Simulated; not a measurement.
Reactions of C2H9BOSi (`BCOC[SiH3]`).

Gas-phase electronic energies from the program, PBE0-D4/def2-TZVP geometries. CBS: MP2 limit from def2 TZ/QZ plus the TZ coupled-cluster correction, frozen cores. This one scheme is used for every species. Functionals use def2-TZVPP. Triplets are unrestricted, without spin–orbit coupling. Each species was taken in one conformer, which may not be the lowest. Close contacts that the SMILES don't draw, and that count in the energies: O···B 1.68 Å in `BCO`.

```json
{"reaction": "`BCOC[SiH3]` + NH₃ → `NCOC[SiH3]` + BH₃", "B2PLYP (eV)": "0.51", "HF/CBS(def2) (eV)": "0.37", "MP2/CBS(def2) (eV)": "0.53", "CCSD(T)/CBS(def2) (eV)": "0.53"}
{"reaction": "`BCOC[SiH3]` + `NC(O)(O)F` → `NC(O)(F)O[SiH3]` + `BCOC`", "B2PLYP (eV)": "-1.11", "HF/CBS(def2) (eV)": "-1.30", "MP2/CBS(def2) (eV)": "-1.12", "CCSD(T)/CBS(def2) (eV)": "-1.08"}
{"reaction": "`BCOC[SiH3]` → `BCO[SiH3]` + `[CH2]` (triplet)", "B2PLYP (eV)": "2.87", "HF/CBS(def2) (eV)": "1.32", "MP2/CBS(def2) (eV)": "3.03", "CCSD(T)/CBS(def2) (eV)": "2.98"}
{"reaction": "`BCOC[SiH3]` + `NCF` → `FCNC[SiH3]` + `BCO`", "B2PLYP (eV)": "-0.14", "HF/CBS(def2) (eV)": "0.16", "MP2/CBS(def2) (eV)": "-0.26", "CCSD(T)/CBS(def2) (eV)": "-0.20"}
{"reaction": "`BCOC[SiH3]` + H₂ → `BCOC` + SiH₄", "B2PLYP (eV)": "-0.53", "HF/CBS(def2) (eV)": "-0.76", "MP2/CBS(def2) (eV)": "-0.41", "CCSD(T)/CBS(def2) (eV)": "-0.45"}
{"reaction": "`BCOC[SiH3]` + `CNCF` → `CN([SiH3])CF` + `BCOC`", "B2PLYP (eV)": "-0.66", "HF/CBS(def2) (eV)": "-0.74", "MP2/CBS(def2) (eV)": "-0.71", "CCSD(T)/CBS(def2) (eV)": "-0.66"}
```

Largest T1 diagnostic: 0.012, for `BCO`.

Wall-clock times of runs on species here (2 to 14 atoms): PBE0-D4/def2-TZVPP single point (16 runs), 0.05 to 4.2 s each; PBE0-D4/def2-TZVP relaxation (16 runs), 0.15 s to 2.7 min each; PBE0-D4/def2-TZVP vibrational analysis (13 runs), 0.15 s to 6.8 min each; CCSD(T)/def2-TZVPP single point (16 runs), 0.1 s to 8.2 min each. They ran on 2 to 4 threads of various AMD EPYC, Arm Neoverse and Intel Xeon processors (where recorded). Some hosts were shared, and the program was a development build.
